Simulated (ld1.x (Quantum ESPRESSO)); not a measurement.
## How hard is this rhenium ultrasoft potential?

* Element: Re (Z = 75)
* Generator: ld1.x (Quantum ESPRESSO) 7.5
* Type: ultrasoft
* Functional: PBE
* Relativity: scalar-relativistic
* Frozen core: [Xe] 4f14
* Valence charge: 7
* Reference configuration: 5d5 6s1 6p0 (charge +1)
* Partial waves: 6s (bound): rcut 2.05, rcutus 2.45 bohr; 6s channel at 0.1 Ry: rcut 2.05, rcutus 2.45 bohr; 6p (bound, empty): rcut 2.25, rcutus 4.00 bohr; 6p channel at 0.05 Ry: rcut 2.25, rcutus 4.00 bohr; 5d (bound): rcut 2.20, rcutus 2.40 bohr; 5d channel at -0.15 Ry: rcut 2.20, rcutus 2.40 bohr
* Local potential: all-electron potential smoothed inside 2.35 bohr (lloc = -1)
* Core correction: Bessel-smoothed model core inside 2.20 bohr
* Augmentation charge: PSQ, inside the norm-conserving radii

The pseudo-atom Hamiltonian at the reference potential is diagonalised in spherical Bessel functions j_l(qr) that vanish at 20 bohr, with q² up to the cutoff. All-electron valence levels (Ry): 6s -0.9322, 6p -0.5122, 5d -0.9512.

**Question.** How do the lowest levels (Ry) of each channel move with the cutoff, and are there ghosts?

**Answer.**

```json
{"cutoff (Ry)": "8", "s #1": "-0.9319", "s #2": "-0.2444", "p #1": "-0.5122", "d #1": "-0.8394", "f #1": "-0.0592", "f #2": "0.0314", "Σ f·Δε (mRy)": "559.2"}
{"cutoff (Ry)": "10", "s #1": "-0.9320", "s #2": "-0.2445", "p #1": "-0.5122", "d #1": "-0.9023", "f #1": "-0.0592", "f #2": "0.0313", "Σ f·Δε (mRy)": "244.8"}
{"cutoff (Ry)": "12", "s #1": "-0.9321", "s #2": "-0.2445", "p #1": "-0.5122", "d #1": "-0.9338", "f #1": "-0.0592", "f #2": "0.0313", "Σ f·Δε (mRy)": "87.1"}
{"cutoff (Ry)": "15", "s #1": "-0.9322", "s #2": "-0.2445", "p #1": "-0.5122", "d #1": "-0.9466", "f #1": "-0.0592", "f #2": "0.0313", "Σ f·Δε (mRy)": "23.0"}
{"cutoff (Ry)": "18", "s #1": "-0.9322", "s #2": "-0.2445", "p #1": "-0.5122", "d #1": "-0.9507", "f #1": "-0.0592", "f #2": "0.0313", "Σ f·Δε (mRy)": "2.3"}
{"cutoff (Ry)": "21", "s #1": "-0.9322", "s #2": "-0.2445", "p #1": "-0.5122", "d #1": "-0.9508", "f #1": "-0.0592", "f #2": "0.0313", "Σ f·Δε (mRy)": "1.9"}
{"cutoff (Ry)": "25", "s #1": "-0.9322", "s #2": "-0.2445", "p #1": "-0.5122", "d #1": "-0.9509", "f #1": "-0.0592", "f #2": "0.0313", "Σ f·Δε (mRy)": "1.5"}
{"cutoff (Ry)": "30", "s #1": "-0.9322", "s #2": "-0.2445", "p #1": "-0.5122", "d #1": "-0.9511", "f #1": "-0.0592", "f #2": "0.0313", "Σ f·Δε (mRy)": "0.4"}
{"cutoff (Ry)": "35", "s #1": "-0.9322", "s #2": "-0.2445", "p #1": "-0.5122", "d #1": "-0.9512", "f #1": "-0.0592", "f #2": "0.0313", "Σ f·Δε (mRy)": "0.2"}
{"cutoff (Ry)": "40", "s #1": "-0.9322", "s #2": "-0.2445", "p #1": "-0.5122", "d #1": "-0.9512", "f #1": "-0.0592", "f #2": "0.0313", "Σ f·Δε (mRy)": "0.2"}
{"cutoff (Ry)": "400", "s #1": "-0.9322", "s #2": "-0.2445", "p #1": "-0.5122", "d #1": "-0.9512", "f #1": "-0.0592", "f #2": "0.0313", "Σ f·Δε (mRy)": "0.0"}
```

Result: no extra level below or beside the all-electron valence levels (s, p, d, f tested); 10 mRy is reached at 18 Ry and 1 mRy at 30 Ry.

The run behind this needed 1.7 s of wall time on one thread (processor not recorded).
